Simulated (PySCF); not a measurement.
C4H10N, SMILES CC[N]CC, doublet (GFN2-xTB optimised geometry):

```
15

C      2.183     0.514    -2.528
C      1.519     0.551    -1.154
N      0.237    -0.026    -1.199
C     -0.266    -0.562     0.000
C     -1.792    -0.562     0.000
H      2.379    -0.516    -2.817
H      1.522     0.957    -3.265
H      3.122     1.061    -2.510
H      2.172     0.092    -0.388
H      1.403     1.610    -0.855
H      0.128    -0.051     0.899
H      0.080    -1.610     0.075
H     -2.157    -1.058    -0.894
H     -2.163     0.460     0.000
H     -2.172    -1.077     0.879
```

Method: unrestricted PBE0/def2-TZVP (PySCF).

Question: What are the frontier orbital energies (α orbitals alone; a β orbital can be the lowest empty one) and the dipole moment?

Answer: HOMO-2 -9.62 eV, HOMO-1 -7.48 eV, HOMO -6.79 eV, LUMO 1.31 eV, LUMO+1 1.76 eV; dipole moment 1.35 D.

On the same geometry unrestricted PBE/def2-TZVP (PySCF 2.14.0) gives HOMO-2 -8.21 eV, HOMO-1 -5.94 eV, HOMO -5.22 eV, LUMO 0.51 eV, LUMO+1 0.95 eV; dipole moment 1.32 D.

Meta-Löwdin charges at PBE0/def2-TZVP: C1 -0.35, C2 -0.10, N3 -0.22, C4 -0.10, C5 -0.35, H6 0.12, H7 0.12, H8 0.11, H9 0.09, H10 0.12, H11 0.09, H12 0.12, H13 0.12, H14 0.12, H15 0.11.
